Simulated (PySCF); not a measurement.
Ligand exchange on a metal centre used in film growth or etching (Y CH3-Br). All species are isolated molecules in the gas phase. One relaxed conformer stands for each flexible species; it need not be the lowest.

These are PySCF 2.14.0 with B3LYP-D3(BJ)/def2-TZVP // PBE-D3(BJ)/def2-SVP values and carry that method's errors. B3LYP has the VWN-RPA correlation part, as in Gaussian. 

```
species                                    coordination number  HOMO (eV)
-----------------------------------------  -------------------  ---------
0 of 3 CH3 replaced by Br ([Y(CH3)3])                        3      -6.13
1 of 3 CH3 replaced by Br ([Y(CH3)2(Br)])                    …      -6.62
2 of 3 CH3 replaced by Br ([Y(CH3)(Br)2])                    3      -7.18
3 of 3 CH3 replaced by Br ([Y(Br)3])                         …      -8.23
```

### Question
Fill in the missing entries.

### Answer

- 1 of 3 CH3 replaced by Br ([Y(CH3)2(Br)]), coordination number: 3
- 3 of 3 CH3 replaced by Br ([Y(Br)3]), coordination number: 3
